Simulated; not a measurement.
Reactions of `CC1=CC(C)=[O+][Al-]([OH])([OH])[O]1`.

Program: an electronic-structure code. Geometries: PBE0-D4/def2-TZVP. ΔE: electronic, gas phase. CBS: MP2 limit from def2 TZ/QZ plus the TZ coupled-cluster correction, frozen cores. This one scheme is used for every species, atoms too. For atomizations the MP2-based limit and the directly extrapolated one differ by several kJ/mol either way, and by 10 to 25 for some Ge, Se and Sn compounds, so smaller differences from it don't rank the levels. DFT in def2-TZVPP. Open shells (•) are unrestricted, without spin–orbit coupling. Spin–orbit coupling would lower the free atoms: a little for Al, C, O. Elements past krypton have def2 core potentials. For Ga, Se, Sn outer-core shells are correlated without core-valence functions, so the limit isn't a true one: a few kJ/mol of doubt a bond, and 10 to 20 or more in all where bonds break to atoms. Scalar relativity is left out up to krypton. Each species was taken in one conformer, which may not be the lowest.

| reaction | CCSD(T)/CBS(def2) (kcal/mol) |
| --- | --- |
| `CC1=CC(C)=[O+][Al-]([OH])([OH])[O]1` + HCl → `CC1=CC(C)=[O+][Al-]([OH])([Cl])[O]1` + H₂O | -9.1 |
| `CC1=CC(C)=[O+][Al-]([OH])([OH])[O]1` → Al• + 5 C• + 9 H• + 4 O• | ? |
| `CC1=CC(C)=[O+][Al-]([OH])([OH])[O]1` + CH₄ → `CC1=CC(C)=[O+][Al-]([CH3])([OH])[O]1` + H₂O | 33.7 |
| `CC1=CC(C)=[O+][Al-]([OH])([OH])[O]1` + `C[O][Ga]([F])[F]` → `C[O][Al]([OH])[OH]` + `CC1=CC(C)=[O+][Ga-]([F])([F])[O]1` | -1.4 |
| `CC1=CC(C)=[O+][Al-]([OH])([OH])[O]1` + `CB(O)F` → `CC1=CC(C)=[O+][B-](C)(F)O1` + `[OH][Al]([OH])[OH]` | 25.7 |
| `CC1=CC(C)=[O+][Al-]([OH])([OH])[O]1` + H–F → `CC1=CC(C)=[O+][Al-]([OH])([F])[O]1` + H₂O | ? |
| `CC1=CC(C)=[O+][Al-]([OH])([OH])[O]1` + `[CH3][Sn][OH]` → `CC1=CC(C)=[O+][Sn-]([CH3])[O]1` + `[OH][Al]([OH])[OH]` | 8.8 |
| `CC1=CC(C)=[O+][Al-]([OH])([OH])[O]1` + `[OH][Al]([F])[SeH]` → `[OH][Al]([OH])[SeH]` + `CC1=CC(C)=[O+][Al-]([OH])([F])[O]1` | -2.0 |

Q: Fill in the missing values. (Estimate.)

A: Computed: `CC1=CC(C)=[O+][Al-]([OH])([OH])[O]1` → Al• + 5 C• + 9 H• + 4 O•: +2008.8 kcal/mol; `CC1=CC(C)=[O+][Al-]([OH])([OH])[O]1` + H–F → `CC1=CC(C)=[O+][Al-]([OH])([F])[O]1` + H₂O: -14.1 kcal/mol.

Largest T1 diagnostic: 0.018, for Al•.

Wall times of runs on species here (2 to 21 atoms): PBE0-D4/def2-TZVPP single point (18 runs), 0.15 to 7 s each on 2 to 4 threads, plus one NVIDIA H100 GPU for 7 of the runs; PBE0-D4/def2-TZVP relaxation (18 runs), 0.65 s to 2 min each on 2 to 4 threads, plus one NVIDIA H100 GPU for 7 of the runs; CCSD(T)/def2-TZVPP single point (18 runs), 0.25 s to 3.3 min each on 2 to 4 threads, plus one NVIDIA H100 GPU for 8 of the runs; PBE0-D4/def2-TZVP vibrational analysis (11 runs), 0.8 s to 5.2 min each on 2 to 4 threads. They ran on various AMD EPYC, Arm Neoverse and Intel Xeon processors (where recorded). Some hosts and some GPUs were shared, so the times are rough. The program was a development build.
